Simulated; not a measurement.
The structure below was handed to an optimiser as a first guess. GeC(CH3)2, start arrangement: two intended bridges, planar ring.

```xyz
10

Ge     0.0000     0.0000    -1.4700
C      0.0000     0.0000     1.4700
C      1.5231     0.0000     0.0000
H      1.8870     0.0000     1.0275
H      1.8870    -0.8898    -0.5137
H      1.8870     0.8898    -0.5137
C     -1.5231     0.0000     0.0000
H     -1.8870     0.0000    -1.0275
H     -1.8870    -0.8898     0.5137
H     -1.8870     0.8898     0.5137
```
Charge 0, spin multiplicity 1.

Q: Describe the outcome of relaxing it with B3LYP (VWN5)-D3(BJ)/def2-TZVP, restricted as run.

A: After 18 energy evaluations the energy has fallen by 197.0 kcal/mol and the atoms rearrange to a network that is three-dimensional, 9 bonds (1 C with 3 neighbours, 2 C with 4 neighbours, 1 Ge with 1 neighbour). Against the start: No longer counted as bonds: Ge1–C3 (2.12 → 3.01 Å), Ge1–C7 (2.12 → 2.81 Å). Newly counted as bonds: Ge1–C2 (2.94 → 1.82 Å), C2–C3 (2.12 → 1.51 Å), C2–C7 (2.12 → 1.51 Å). The end point (Cs): first-order saddle, 225i cm⁻¹. The lowest imaginary mode moves mainly H6, H5, H4. The symmetry of the start probably held the run here.
Displaced along the imaginary mode, the structure relaxes by a further 3.02 kcal/mol and now the bonds are those of the previous point: three-dimensional, 9 bonds (1 C with 3 neighbours, 2 C with 4 neighbours, 1 Ge with 1 neighbour) (now against before: another conformation, C–C–C–H torsions 59/180° against 0/59/120/180°). The end point (C2v): minimum.

Final geometry:
Bonds (Å): Ge1–C2 1.819, C2–C3 1.504, C2–C7 1.504, C3–H4 1.097, C3–H5 1.097, C3–H6 1.094, C7–H8 1.094, C7–H9 1.097, C7–H10 1.097; angles (°): Ge1–C2–C3 122.4, Ge1–C2–C7 122.3, C3–C2–C7 115.3, C2–C3–H4 110.9, C2–C3–H5 110.9, C2–C3–H6 113.3, H4–C3–H5 106.7, H4–C3–H6 107.4, H5–C3–H6 107.4, C2–C7–H8 113.3, C2–C7–H9 110.9, C2–C7–H10 110.9, H8–C7–H9 107.4, H8–C7–H10 107.4, H9–C7–H10 106.8.

The multiplicity was held at 1; other spin states were not compared, and one may lie lower. Bonds are judged by distance (1.2 times the sum of covalent radii, 1.32 for bridging hydrogen, 1.5 where pieces are held stiffly; atoms across a flat four-ring of two O, N, S or halogen bridges, and doubly bridged s-block atoms, are not joined).
